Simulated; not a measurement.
Reactions of CH7ClGeSi, SMILES `[SiH3][CH2][GeH2][Cl]`.

Isolated molecules relaxed with PBE0-D4/def2-TZVP; ΔE leaves out vibrations. CBS: MP2 limit from def2 TZ/QZ plus the TZ coupled-cluster correction, frozen cores. This one scheme is used for every species. DFT in def2-TZVPP. B3LYP here is the variant with VWN-RPA as its local correlation; programs differ in this. For Ge, Se outer-core shells are correlated without core-valence functions, which leaves a few kJ/mol of doubt a bond. Scalar relativity is left out up to krypton. Each species was taken in one conformer, which may not be the lowest.

| reaction | MP2/CBS(def2) (kJ/mol) | ωB97X-V (kJ/mol) | ωB97M-V (kJ/mol) | B3LYP-D4 (kJ/mol) |
| --- | --- | --- | --- | --- |
| `[SiH3][CH2][GeH2][Cl]` + `OC(F)(F)F` → `FC(F)(F)[O][GeH2][Cl]` + `C[SiH3]` | -31 | -42 | -40 | -43 |
| `[SiH3][CH2][GeH2][Cl]` + `F[SiH2]O[SiH2]F` → `F[SiH2]O[SiH2][SiH3]` + `F[CH2][GeH2][Cl]` | 307 | 268 | 279 | 266 |
| `[SiH3][CH2][GeH2][Cl]` + H–F → `F[CH2][GeH2][Cl]` + SiH₄ | 142 | 107 | 113 | 106 |
| `[SiH3][CH2][GeH2][Cl]` + `F[Si](F)(Cl)S[SiH2]Cl` → `F[Si](F)(Cl)[S][GeH2][Cl]` + `[SiH3]C[SiH2]Cl` | 3 | -3 | -3 | -4 |
| `[SiH3][CH2][GeH2][Cl]` + `CNC[SeH]` → `C[NH][GeH2][Cl]` + `[SiH3]CC[SeH]` | -40 | -37 | -36 | -38 |
| `[SiH3][CH2][GeH2][Cl]` + `[CH3][Al]([OH])[OH]` → `[CH3][Al]([OH])[O][SiH3]` + `[CH3][GeH2][Cl]` | -108 | -111 | -109 | -114 |
| `[SiH3][CH2][GeH2][Cl]` + `FCOCF` → `F[CH2][GeH2][Cl]` + `FCOC[SiH3]` | 100 | 89 | 89 | 84 |
| `[SiH3][CH2][GeH2][Cl]` + `CB(F)F` → `FB(F)C[SiH3]` + `[CH3][GeH2][Cl]` | -1 | -4 | -4 | -3 |
| `[SiH3][CH2][GeH2][Cl]` + `F[CH2][GeH2][SH]` → `[SiH3][CH2][GeH2][SH]` + `F[CH2][GeH2][Cl]` | 5 | 6 | 5 | 5 |
| `[SiH3][CH2][GeH2][Cl]` + H–F → `[F][GeH2][Cl]` + `C[SiH3]` | -49 | -71 | -67 | -70 |

Give the CCSD(T)/CBS values in the same order. (An estimate is asked.)

The calculation gave: -33, 287, 128, 1, -38, -108, 94, -2, 5, -54 kJ/mol.

Largest T1 diagnostic: 0.012, for `F[SiH2]O[SiH2][SiH3]`.

Wall-clock times of runs on species here (2 to 12 atoms): PBE0-D4/def2-TZVPP single point (25 runs), 0.15 to 8 s each on 2 to 4 threads, plus one NVIDIA H100 GPU for 3 of the runs; CCSD(T)/def2-TZVPP single point (25 runs), 0.25 s to 3.9 min each on 2 to 4 threads, plus one NVIDIA H100 GPU for 3 of the runs. They ran on various AMD EPYC, Arm Neoverse and Intel Xeon processors (where recorded). Some hosts and some GPUs were shared with other jobs. The program was a development build.
